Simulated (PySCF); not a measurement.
One of the candidates below gave these computed data.

All candidates are C3H11NOSi.

| technique | computed result |
| --- | --- |
| 1H NMR | chemical shifts (computed TMS as zero) by class: 4.79 (2 H), 3.56 (3 H), 2.73 (6 H) ppm [GIAO KT2/pcSseg-1] |
| Dipole | 0.15 D [CAM-B3LYP/def2-SVPD] |
| XPS | Si2p3/2 107.0, C1s 291.5 (×2), C1s 292.2, N1s 404.3, O1s 537.6, Si1s 1847.0 eV [ΔSCF SCAN, pcX-2 on the ionised atom, pcseg-1 elsewhere, spin-free X2C, 2p3/2 from a spin–orbit splitting computed afterwards within the 2p shell] |
| Valence photoelectron | vertical ionisation energy: 8.59 eV [ΔSCF CAM-B3LYP/def2-SVPD] |
| UV, first state | lowest singlet excitation: 6.19 eV (200 nm, f = 0.008) [TDDFT CAM-B3LYP/def2-SVPD] |
| Triplet | lowest triplet excitation (Tamm–Dancoff): 6.06 eV [TDA CAM-B3LYP/def2-SVPD] |
| Rotational structure | rotational constants A, B, C: 5.722, 1.486, 1.393 GHz [PBE0-D3(BJ)/def2-SVP] |
| 13C NMR | chemical shifts (computed TMS as zero) by class: 50.0 (1 C), 41.7 (2 C) ppm [GIAO KT2/pcSseg-1] |

The electronic properties come from PySCF, for the isolated species, density fitting. Levels stand in brackets. Isolated species at its PBE0-D3(BJ)/def2-SVP geometry (one conformer only). NMR values are class means; diastereotopic atoms form classes of their own.

Question: Which candidate is it?
A. `CO[SiH2]N(C)C`
B. `CN(C)[Si@H](C)O`
C. `CC(C)O[SiH2]N`

Answer: A. It is `CO[SiH2]N(C)C`. Numbering: `[CH3:1][O:2][SiH2:3][N:4]([CH3:5])[CH3:6]`. Its formula, C3H11NOSi, gives 0 degrees of unsaturation, so no ring and no π bond. 3 carbons fall into 2 classes; from least to most shielded: methoxy carbon [C1] (50.0 ppm), N-methyl carbon [C5/C6] (41.7 ppm, 2 C). Hydrogen classes from least to most shielded: 2 H on an oxygen-bound silicon, Si3 (4.79 ppm), 3 H on a methoxy carbon, C1 (3.56 ppm), 6 H on 2 N-methyl carbons, C5/C6 (2.73 ppm, a mean of values up to 0.6 ppm apart in this geometry). The core levels belong to: Si2p3/2 107.0 eV, oxygen-bound silicon [Si3]; C1s 291.5 eV, N-methyl carbon [C5/C6]; C1s 292.2 eV, methoxy carbon [C1]; N1s 404.3 eV, silicon-bound nitrogen [N4]; O1s 537.6 eV, silyl ether oxygen [O2]; Si1s 1847.0 eV, oxygen-bound silicon [Si3]. One atom of each topological class was ionised and stands for its class. The first electron is taken from the HOMO, whose largest Löwdin shares are 0.56 on the silicon-bound nitrogen, 0.10 on each of 2 atoms of one kind (N-methyl carbon) and 0.06 on the oxygen-bound silicon. By its constants the optimised geometry is an asymmetric top.

The others, at the same levels:
- `CN(C)[Si@H](C)O` fails: its computed core binding energies are Si2p3/2 106.8, C1s 290.1, C1s 291.5 (×2), N1s 404.2, O1s 538.1, Si1s 1846.9 eV, rotational constant A is 3.617 GHz (against 5.722 GHz) and smallest rotational constant is 1.573 GHz (against 1.393 GHz).
- `CC(C)O[SiH2]N` fails: its computed core binding energies are Si2p3/2 107.1, C1s 290.5 (×2), C1s 292.0, N1s 404.7, O1s 537.4, Si1s 1847.2 eV and smallest rotational constant is 1.234 GHz (against 1.393 GHz).

Each candidate is one conformer, not necessarily the lowest. Dipoles, sizes and rotational constants follow the conformer. The torsions of the flexible species, by atom-mapped SMILES:
- `[CH3:1][O:2][SiH2:3][N:4]([CH3:5])[CH3:6]`: C1–O2–Si3–N4 -176°, O2–Si3–N4–C5 -84°
- `[CH3:1][N:2]([CH3:3])[Si@H:4]([CH3:5])[OH:6]`: C1–N2–Si4–C5 -20°, H–O6–Si4–N2 51°
- `[CH3:1][CH:2]([CH3:3])[O:4][SiH2:5][NH2:6]`: C1–C2–O4–Si5 -97°, C2–O4–Si5–N6 -138°, H–N6–Si5–O4 -84°, H–N6–Si5–O4 60°

Run times: 8 timed runs behind this (inputs of 17 atoms) took 25 s to 5.9 min of wall time each (median 85 s), on one thread of Arm Neoverse N1 (where recorded). Of these: KT2/pcSseg-1 NMR shielding, 25 s; TDDFT CAM-B3LYP/def2-SVPD, 81 s; PBE0-D3(BJ)/def2-SVP geometry optimisation (3 runs), 90 s to 5.9 min each. Each time covers all that its run computed. Some hosts were shared with other jobs, which can slow a run.
